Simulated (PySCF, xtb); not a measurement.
CH₇AlO₂Si, SMILES C[SiH2][Al]([OH])[OH]. One conformer was computed; it need not be the lowest.

Harmonic wavenumbers (cm⁻¹) from GFN2-xTB in xtb at its own minimum, in rising order: 16, 76, 119, 142, 169, 185, 375, 405, 413, 460, 494, 496, 557, 648, 727, 774, 814, 821, 836, 936, 1364, 1492, 1494, 2091, 2106, 3031, 3036, 3041, 3755, 3757.

Q: What does PySCF 2.14.0 with PBE0-D3(BJ)/def2-SVP give at its own minimum? (An estimate is asked for; the answer gives what the named calculation found.)

A: 17, 78, 143, 188, 210, 227, 282, 362, 388, 407, 456, 551, 603, 667, 703, 810, 883, 886, 922, 933, 1260, 1431, 1432, 2192, 2193, 3062, 3170, 3170, 3990, 3997. Paired by order, the mean absolute difference is 67 cm⁻¹ and the zero-point energies are 49.5 and 50.9 kcal/mol.
